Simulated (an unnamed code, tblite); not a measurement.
Cost and result up the ladder for W(C6H5Cl)(CO)3 (C₉H₅ClO₃W) (19 atoms). Charge 0, multiplicity 1. Geometry: r2SCAN-D4/def2-SVP.

```xyz
19

W    -0.4113    0.1101   -0.5839
C    -0.2423   -0.8862    1.5544
Cl   -1.4269   -1.8336    2.3961
C    -0.2071    0.5205    1.7649
C     0.7743    1.2824    1.0663
C     1.7591    0.6517    0.2576
C     1.6768   -0.7526    0.0467
C     0.7101   -1.5468    0.7284
H    -0.9387    0.9954    2.4193
H     0.7890    2.3679    1.1909
H     2.5181    1.2448   -0.2545
H     2.3910   -1.2435   -0.6190
H     0.6687   -2.6291    0.6019
C    -2.2494   -0.6329   -0.7576
O    -3.3114   -1.0956   -0.7938
C    -0.0801   -0.4449   -2.4643
O     0.1669   -0.7869   -3.5454
C    -1.1067    1.8252   -1.3115
O    -1.4802    2.8541   -1.6965
```

The unnamed code on 2 threads of AMD EPYC 7R13 on a shared host and a share (18 GiB) of an NVIDIA H100 80GB HBM3; xTB runs through tblite. Times are rough, summed over both states, and most runs start from the orbitals of an earlier one. PBE-QIDH/def2-TZVP serves as the yardstick here, not as an exact answer. The other state is a triplet at its own geometry.

In the def2 sets W takes a core potential; there is no spin–orbit coupling. The xTB rows come from tblite. Correlated methods freeze 17 core orbitals; core or outer-core shells of W are correlated, in sets that lack core-valence functions. Single mean-field runs in def2-TZVP are fitted with def2-universal-jkfit.

xTB has no spin-polarisation term.

| level | functions | wall time |
| --- | --- | --- |
| GFN1-xTB | 76 | – |
| GFN2-xTB | 71 | – |
| PBE-D4/def2-TZVP (with forces) | 479 | 15 s |
| r2SCAN-D4/def2-TZVP | 479 | 19 s |
| revPBE-D4/def2-TZVP (with forces) | 479 | 20 s |
| PBE0-D4/def2-TZVP | 479 | 23 s |
| PBE-QIDH/def2-TZVP | 479 | 25 s |
| MP2/def2-TZVP | 479 | 30 s |
| ωB97X-V/def2-TZVP | 479 | 34 s |
| RPA@PBE/def2-TZVP | 479 | 41 s |

Task: Estimate what each level gives for the triplet − singlet (eV).

Result: 
| level | triplet − singlet (eV) | difference from PBE-QIDH/def2-TZVP (eV) |
| --- | --- | --- |
| GFN1-xTB | 2.63 | 0.16 |
| GFN2-xTB | 2.52 | 0.05 |
| PBE-D4/def2-TZVP (with forces) | 2.22 | -0.25 |
| r2SCAN-D4/def2-TZVP | 2.14 | -0.32 |
| revPBE-D4/def2-TZVP (with forces) | 2.15 | -0.32 |
| PBE0-D4/def2-TZVP | 2.18 | -0.29 |
| PBE-QIDH/def2-TZVP | 2.47 | 0.00 |
| MP2/def2-TZVP | 3.18 | 0.71 |
| ωB97X-V/def2-TZVP | 2.11 | -0.36 |
| RPA@PBE/def2-TZVP | 2.24 | -0.23 |
